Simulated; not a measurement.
Values are calculated unless marked as measured or tabulated.
All-electron atom: Po51+ in [Ar] 3d10 4s2 4p3 (the NIST ground configuration). Level of theory: Dirac Kohn-Sham, PBE, spin-unpolarised, spherical densities, point nucleus; open shells are shared between the two j in proportion to 2j + 1 (a radial shooting solver on a logarithmic mesh with Libxc functionals). Some entries of the table are withheld. Estimate them.

| orbital | occ. | eigenvalue (eV) | <r^2> (bohr^2) |
|---|---|---|---|
| 1s1/2 | 2 | -95893.29 | 0.0003352 |
| 2s1/2 | 2 | (1) | 0.004998 |
| 2p1/2 | 2 | -18893.60 | 0.003504 |
| 2p3/2 | 4 | -16429.07 | 0.004673 |
| 3s1/2 | 2 | -6697.127 | 0.03140 |
| 3p1/2 | 2 | -6414.375 | (2) |
| 3p3/2 | 4 | -5838.961 | (3) |
| 3d3/2 | 4 | -5392.258 | 0.02565 |
| 3d5/2 | 6 | -5269.036 | 0.02717 |
| 4s1/2 | 2 | -3228.507 | 0.1225 |
| 4p1/2 | 1 | -3104.997 | 0.1198 |
| 4p3/2 | 2 | -2910.940 | 0.1364 |

Answer. 
(1) 2s1/2 eigenvalue (eV): -19537.75
(2) 3p1/2 <r^2> (bohr^2): 0.02837
(3) 3p3/2 <r^2> (bohr^2): 0.03407

Cost: the calculation behind this needed 0.13 s (wall time) on one thread (processor not recorded).
